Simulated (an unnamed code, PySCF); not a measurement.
System: CH₅O₃Si (charge 0, doublet). It need not be the lowest isomer of its formula. 
Coordinates optimised at B3LYP-D3(BJ)/def2-TZVP (unnamed code):
```xyz
10

C      1.5363     0.5757    -0.8331
Si     0.0074     0.0152     0.0018
O     -0.5613    -1.3862    -0.6597
O     -1.0318     1.2767    -0.1179
O      0.1985    -0.3571     1.5905
H      1.6867     1.6014    -1.1477
H      2.3739    -0.0871    -1.0188
H     -0.6769    -1.4168    -1.6125
H     -1.8145     1.2584     0.4391
H      0.2671    -1.2899     1.8097
```
Charge 0, spin multiplicity 2.

Dipole moments at this geometry, in debye (magnitudes).

| level | program | dipole (D) |
|---|---|---|
| revPBE/def2-TZVPD | unnamed code | 1.28 |
| r2SCAN/def2-TZVPD | unnamed code | [?] |
| r2SCANh/def2-TZVPD | unnamed code | 1.34 |
| r2SCAN0/def2-TZVPD | unnamed code | 1.36 |
| M06-2X/def2-TZVPD | PySCF | 1.37 |
| CCSD(T)/aug-cc-pV(D+d)Z | unnamed code | [?] |

Question: What belongs in the gaps?

Answer: 
- r2SCAN/def2-TZVPD, dipole (D): 1.33
- CCSD(T)/aug-cc-pV(D+d)Z, dipole (D): 1.33
